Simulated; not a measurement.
`[CH3][AlH][O][SiH2]O` + `F[SiH2]C[SiH2]Cl` → `[CH3][AlH][CH2][SiH2]F` + `O[SiH2]O[SiH2]Cl`  (redistribution)

Isolated molecules relaxed with PBE0-D4/def2-TZVP; ΔE leaves out vibrations. CCSD(T)/CBS is the MP2 limit (def2-TZVPP, def2-QZVPP) plus CCSD(T) − MP2 in def2-TZVPP, frozen cores. Functionals use def2-TZVPP. Each species was taken in one conformer, which may not be the lowest.

(1) Is it downhill or uphill in electronic energy at CCSD(T)/CBS, and by how much? (Estimate.)

(2) What do these levels give: PBE0-D4, ωB97M-V, r2SCAN, CCSD(T)/def2-TZVPP, SCS-MP2/def2-QZVPP, HF/CBS(def2)? (Best estimate.)

Largest T1 diagnostic among the species: 0.012.

## Answers

(1) Computed: Uphill: ΔE = +38.3 kJ/mol.

(2) The calculation gave: PBE0-D4 37.8, ωB97M-V 37.3, r2SCAN 39.0, CCSD(T)/def2-TZVPP 39.8, SCS-MP2/def2-QZVPP 40.0, HF/CBS(def2) 39.6 kJ/mol.

The D4 term adds −3.9 kJ/mol with B3LYP and −2.2 kJ/mol with PBE0; it sums over pairs of atoms, weighted by their polarisabilities, and B3LYP, whose exchange is more repulsive, gets the larger term.

B3LYP here is the variant with VWN-RPA as its local correlation; programs differ in this.

Wall-clock times of runs on species here (10 to 13 atoms): PBE0-D4/def2-TZVPP single point (4 runs), 2.8 to 4.2 s each; CCSD(T)/def2-TZVPP single point (4 runs), 2.6 to 4.6 min each. They ran on 4 threads of Arm Neoverse V1 or Arm Neoverse V2 (where recorded). Some hosts were shared with other jobs. The program was a development build.
